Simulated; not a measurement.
Reaction (ligand exchange at a B–C bond): `B[CH2][GeH2][F]` + `C=CCN[SiH3]` → `BN([SiH3])CC=C` + `[CH3][GeH2][F]`

Program: an electronic-structure code. Geometries: PBE0-D4/def2-TZVP. ΔE: electronic, gas phase. CCSD(T)/CBS adds triple-zeta CCSD(T) − MP2 to the extrapolated MP2 energy (def2 sets, frozen cores). DFT in def2-TZVPP. B3LYP here is the variant with VWN-RPA as its local correlation; programs differ in this. For Ge outer-core shells are correlated without core-valence functions, which leaves a few kJ/mol of doubt a bond. Scalar relativity is left out up to krypton. One conformer a species, not always the lowest.

`B[CH2][GeH2][F]`:

```xyz
10

B     0.716   -0.716    1.256
C    -0.518   -0.049    0.637
Ge   -0.085    0.472   -1.207
F    -1.548    1.214   -1.800
H     1.554   -0.059    1.805
H     0.896   -1.894    1.140
H    -0.811    0.901    1.093
H    -1.385   -0.702    0.508
H     0.182   -0.722   -2.133
H     0.998    1.555   -1.298
```

`C=CCN[SiH3]`:

Z-matrix (Å, degrees):
```
C
C 1 1.496
N 1 1.451 2 113.2
H 1 1.097 2 109.4 3 123.7
H 1 1.097 2 109.5 3 -120.3
C 2 1.325 1 124.2 3 -121.1
H 2 1.088 1 115.8 3 57.2
Si 3 1.717 1 123.8 2 -95.9
H 3 1.008 1 112.9 2 58.3
H 6 1.086 2 121.2 1 -1.1
H 6 1.084 2 121.9 1 179.2
H 8 1.495 3 115.4 1 65.3
H 8 1.485 3 107.4 1 -174.3
H 8 1.488 3 108.5 1 -54.2
```

`BN([SiH3])CC=C`:

Z-matrix (Å, degrees):
```
Si
N 1 1.757
H 1 1.485 2 111.9
H 1 1.487 2 108.1 3 119.2
H 1 1.480 2 108.3 3 -121.0
C 2 1.466 1 116.8 3 -78.2
B 2 1.396 1 121.6 3 99.9
C 6 1.495 2 112.1 1 62.0
H 6 1.094 2 107.6 1 -176.8
H 6 1.096 2 109.9 1 -59.8
H 7 1.200 2 119.3 1 -178.5
H 7 1.197 2 119.3 1 1.4
C 8 1.325 6 124.2 2 -120.7
H 8 1.088 6 115.7 2 58.4
H 13 1.086 8 121.3 6 -0.1
H 13 1.084 8 121.7 6 -179.8
```

`[CH3][GeH2][F]`:

Cartesian coordinates in Å:
```
C -0.177 -0.692 -0.762
Ge 0.243 0.617 0.602
F -1.077 0.576 1.748
H 0.610 -0.716 -1.518
H -1.121 -0.436 -1.245
H -0.265 -1.682 -0.313
H 0.284 2.060 0.074
H 1.503 0.274 1.413
```

Problem. Is it downhill or uphill in electronic energy at CCSD(T)/CBS, and by how much? (An estimate is asked.)

Solution. Computed: Downhill: ΔE = -129.9 kJ/mol.

Problem. What do these levels give: PBE-D4, PBE0-D4, B3LYP-D4, ωB97X-V, B2PLYP, PBE, r2SCAN, B3LYP, SCS-MP2/def2-TZVPP, CCSD/def2-TZVPP, SCS-MP2/def2-QZVPP, HF/CBS(def2)? (An estimate is asked.)

Solution. Computed: PBE-D4 -127.9, PBE0-D4 -126.7, B3LYP-D4 -131.0, ωB97X-V -127.6, B2PLYP -129.1, PBE -124.0, r2SCAN -126.4, B3LYP -124.8, SCS-MP2/def2-TZVPP -132.2, CCSD/def2-TZVPP -129.5, SCS-MP2/def2-QZVPP -130.9, HF/CBS(def2) -118.7 kJ/mol.

Largest T1 diagnostic among the species: 0.012.

In def2-TZVPP, CCSD(T) changes the Hartree–Fock value by −13.8 kJ/mol (the triples alone add −2.8 kJ/mol) and MP2 changes it by −15.6 kJ/mol. The D4 term adds −6.2 kJ/mol with B3LYP and −3.5 kJ/mol with PBE0; it sums over pairs of atoms, weighted by their polarisabilities, and B3LYP, whose exchange is more repulsive, gets the larger term.

Wall-clock times of runs on species here (8 to 16 atoms): PBE-D4/def2-TZVPP single point (4 runs), 1.9 to 3.4 s each; PBE0-D4/def2-TZVPP single point (4 runs), 2 to 4.2 s each; wB97X-V/def2-TZVPP single point (4 runs), 4.6 to 11 s each; MP2/def2-QZVPP single point (4 runs), 13 to 49 s each; PBE0-D4/def2-TZVP vibrational analysis (3 runs), 66 s to 4.2 min each; CCSD(T)/def2-TZVPP single point (4 runs), 52 s to 6.2 min each. They ran on 2 to 4 threads of AMD EPYC 9R45 or Intel Xeon Platinum 8488C (where recorded). Some hosts were shared, and the program was a development build.
